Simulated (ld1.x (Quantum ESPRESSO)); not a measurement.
**Scattering properties, TM potential for rhodium (Rh)**

* Element: rhodium (Rh)
* Generator: ld1.x (Quantum ESPRESSO) 7.5
* Type: norm-conserving Troullier–Martins (Kleinman–Bylander form)
* Functional: PBEsol
* Relativity: scalar-relativistic
* Frozen core: [Ar] 3d10
* Valence charge: 17
* Reference configuration: 4s2 4p6 4d8 5s1 5p0
* Partial waves: 4p (bound): rc 1.50 bohr; 4d (bound): rc 1.95 bohr; 4s (bound): rc 1.65 bohr
* Local potential: the s channel
* Core correction: a·sin(br)/r model core inside 0.80 bohr

Occupied shells without a wave of their own: 5s. They enter only through the test configuration that unscreens the potential, and ld1.x also counts them in the model core charge.

The phase is arctan(r·u′/u) with u = r·R(r), unwrapped; energies in Ry, scanned from -8 to 5 Ry. A pole is an energy at which the radial function vanishes at the test radius. The pseudo phase is shifted by a multiple of π to meet the all-electron one at the reference energy, and phase errors are pseudo minus all-electron; the curves can meet again beyond the range given. Levels narrower than the energy grid can be missing from the lists of poles.

Q: For each channel, where are the poles, and over which energies does the pseudopotential scatter like the atom?

A:

| channel | radius (bohr) | reference energy (Ry) | poles, all-electron | poles, pseudo | unbroken range about the reference energy with phases within 0.05 rad | phase error 1 Ry above the reference energy (rad) |
| --- | --- | --- | --- | --- | --- | --- |
| s | 2.14 | -6.06 | -5.96 | -5.97, 2.66 | -6.1 to -1.9 | -0.003 |
| p | 2.14 | -3.70 | -3.49 | -3.49, 4.95 | -3.8 to -0.4 | -0.005 |
| d | 2.14 | -0.44 | 0.35 | 0.32 | below 1.8 | -0.013 |

The potential misses its own reference levels by up to 1.7 eV, so it is not fit for use. ld1.x takes every shell without a wave as core, so the model core holds the 5s electrons as well and exchange and correlation see them twice. This cancels in the reference configuration, but the file is broken for other ones, and its errors say nothing about a proper core correction.

Phases in the d channel:

```json
{"E (Ry)": "-8.00", "all-electron": "1.405", "pseudo": "1.404"}
{"E (Ry)": "-7.52", "all-electron": "1.399", "pseudo": "1.399"}
{"E (Ry)": "-7.04", "all-electron": "1.393", "pseudo": "1.393"}
{"E (Ry)": "-6.56", "all-electron": "1.386", "pseudo": "1.386"}
{"E (Ry)": "-6.08", "all-electron": "1.379", "pseudo": "1.378"}
{"E (Ry)": "-5.60", "all-electron": "1.370", "pseudo": "1.369"}
{"E (Ry)": "-5.12", "all-electron": "1.360", "pseudo": "1.359"}
{"E (Ry)": "-4.64", "all-electron": "1.348", "pseudo": "1.347"}
{"E (Ry)": "-4.16", "all-electron": "1.334", "pseudo": "1.332"}
{"E (Ry)": "-3.68", "all-electron": "1.316", "pseudo": "1.314"}
{"E (Ry)": "-3.20", "all-electron": "1.292", "pseudo": "1.290"}
{"E (Ry)": "-2.72", "all-electron": "1.261", "pseudo": "1.257"}
{"E (Ry)": "-2.24", "all-electron": "1.213", "pseudo": "1.208"}
{"E (Ry)": "-1.76", "all-electron": "1.130", "pseudo": "1.124"}
{"E (Ry)": "-1.28", "all-electron": "0.942", "pseudo": "0.929"}
{"E (Ry)": "-0.80", "all-electron": "0.197", "pseudo": "0.169"}
{"E (Ry)": "-0.32", "all-electron": "-1.159", "pseudo": "-1.168"}
{"E (Ry)": "0.16", "all-electron": "-1.508", "pseudo": "-1.516"}
{"E (Ry)": "0.64", "all-electron": "-1.638", "pseudo": "-1.651"}
{"E (Ry)": "1.12", "all-electron": "-1.718", "pseudo": "-1.740"}
{"E (Ry)": "1.60", "all-electron": "-1.784", "pseudo": "-1.822"}
{"E (Ry)": "2.08", "all-electron": "-1.853", "pseudo": "-1.921"}
{"E (Ry)": "2.56", "all-electron": "-1.940", "pseudo": "-2.075"}
{"E (Ry)": "3.04", "all-electron": "-2.066", "pseudo": "-2.379"}
{"E (Ry)": "3.52", "all-electron": "-2.284", "pseudo": "-3.072"}
{"E (Ry)": "4.00", "all-electron": "-2.713", "pseudo": "-3.882"}
{"E (Ry)": "4.48", "all-electron": "-3.415", "pseudo": "-4.265"}
{"E (Ry)": "4.96", "all-electron": "-3.969", "pseudo": "-4.439"}
```

The calculation behind this took 1.8 s of wall time on one thread (processor not recorded).
